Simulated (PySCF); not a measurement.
Structure revision by computed shifts

A compound C7H9F gives the data below (simulated from a calculation) and was assigned the structure `C#C/C(=C/F)CCC`.

¹³C{¹H} NMR (computed): δ 153.4 (C), 113.0 (CH2), 86.3 (CH), 37.4 (CH), 27.8 (CH3), 24.9 (CH, 2C).

¹H NMR (500 MHz, computed): δ 5.18 (m, 1H), 5.15 (br s, 1H), 4.59 (br s, 1H), 2.36 (m, 1H), 2.19 (m, 2H), 2.08 (s, 3H).

How the numbers were obtained: σ from GIAO-PBE0/pcSseg-1, GFN2-xTB geometry, in PySCF 2.14 (one conformer, rapidly exchanging positions averaged, no relativistic terms, in vacuum).

Scale: ¹H and ¹³C against TMS (reference shieldings calculated alike).

**Question.** Compare with the shifts computed for the proposed structure, pairing carbons in order of shift.

**Answer.** Mapped SMILES: `[CH:1]#[C:2]/[C:3](=[CH:4]/[F:5])[CH2:6][CH2:7][CH3:8]`. Each H is labelled by its parent atom.

| atom | computed for proposal | given list | difference |
| --- | --- | --- | --- |
| C4 | 168.1 | 153.4 | +14.7 |
| C3 | 114.0 | 113.0 | +1.0 |
| C1 | 89.7 | 86.3 | +3.4 |
| C2 | 83.4 | 37.4 | +46.0 |
| C6 | 32.0 | 27.8 | +4.2 |
| C7 | 23.2 | 24.9 | -1.7 |
| C8 | 14.2 | 24.9 | -10.7 |

The rms difference is 18.8 ppm and the largest +46.0 ppm at C2 (alkyne carbon). The proposal also would give 7 carbon signals, not 6. The carbon types in order of shift don't match either: CH, C, CH, C, CH2, CH2, CH3 for the proposal against C, CH2, CH, CH, CH3, CH, CH in the data. The proposal doesn't fit.

**Question.** Which isomer fits?

**Answer.** `C=C(C)[C@@H]1[C@H]2[C@@H](F)[C@@H]12`.

1. Carbon types of the structure: 1 × C, 4 × CH, 1 × CH2, 1 × CH3, which accounts for all hydrogens.
2. δC 153.4: fully substituted alkene carbon; as expected for a trigonal carbon in a double bond.
3. δC 113.0: terminal =CH2 carbon; as expected for a trigonal carbon in a double bond.
4. δC 86.3, 37.4, 24.9: three-membered-ring carbon.
5. δH 2.08: hydrogen on an allylic methyl carbon; allylic position.

The shifts were computed for this structure.

Splittings by ¹⁹F in the carbon and heteronuclear signals aren't shown, as no couplings were computed. Shifts are as computed. Against solution values, carbons near 30 ppm lie about +3 ppm off and those near 130 ppm about +5 ppm. Of 1211 compounds with measured shifts, 218 miss one by over three times the rms of a fit or turn the order of signals round; such compounds aren't used in these exercises. Multiplicities follow the n + 1 count of equivalent neighbours, as no J values were calculated; m marks all less simple cases, F and P coupling included.

Time and hardware: of two timed runs behind this (PBE0/pcSseg-1 NMR shielding; inputs of 17 atoms), the shorter needed 18 s of wall time and the longer 33 s, on one thread of Arm Neoverse V1 (where recorded). Some hosts were shared with other jobs.
